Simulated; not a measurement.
Fractional charge and spin in the 7s shell of einsteinium: the spin-up occupation runs from 0 to 1 and the spin-down occupation from 0 to 1; the fullest corner is Es, [Rn] 5f(up 5.5, down 5.5) 7s(up 1, down 1). All-electron calculation, scalar-relativistic Kohn-Sham, PBE, spin-polarised, spherical densities, point nucleus. Program: a radial shooting solver on a logarithmic mesh with Libxc functionals. Energy (eV) minus the two flat planes that join the four corners (they meet along the diagonal where the two added fractions sum to one electron); zero is where a piecewise linear energy would lie.

down \ up,0,0.25,0.5,0.75,1
0,0.000,-0.552,-0.731,-0.544,0.000
0.25,-0.552,-0.681,-0.450,0.135,-0.479
0.5,-0.731,-0.450,0.178,-0.394,-0.634
0.75,-0.544,0.135,-0.394,-0.592,-0.470
1,0.000,-0.479,-0.634,-0.470,0.000

Corners above the fullest one (they belong to Es+ and the next ion): (up 1, down 0) 6.485 eV, (up 0, down 1) 6.485 eV, (up 0, down 0) 19.143 eV. With half an added electron in each spin the energy lies 0.178 eV from the planes, and with half an added electron in spin up alone -0.731 eV. The planes are only a guide here: the flat-plane condition holds for ground states with one frontier orbital, while other shells are open and held unpolarised.

Cost: 15 timed runs behind this took 0.38 to 0.46 s of wall time each (median 0.4 s), on one thread (processor not recorded).
